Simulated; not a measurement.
Values are calculated unless marked as measured or tabulated.
Problem. Successive ionisation energies (eV) of one element, from differences of total energies of ions in their ground configurations, starting at charge 66: 4991.1, 5075.4, 5158.7, 5266.4, 5352.1, 5436.8, 6142.7, 6242.1, 9810.0, 10003.5, 10197.7, 10392.6, 10587.8, 10839.1, 11040.9, 11243.4, 11446.4, 11649.7, 12859.6, 13040.4, 13217.9, 13452.3. Level of theory: scalar-relativistic Kohn-Sham, PBE, spin-polarised, spherical densities, finite nucleus; open shells are filled with parallel spins first (spin-orbit coupling, left out, can overturn this in heavy ions); Fermi nuclear charge, rms radius 5.9 fm (estimated from 0.836 A^(1/3) + 0.57 fm) (a radial shooting solver on a logarithmic mesh with Libxc functionals). Which element is it?

Solution. Nobelium (Z = 102). The first species listed is No66+ in [Kr], the last No87+ in [Ne] 3s2 3p3.

Time and hardware: 23 timed runs behind this took 0.11 to 0.19 s of wall time each (median 0.15 s), on one thread (processor not recorded).
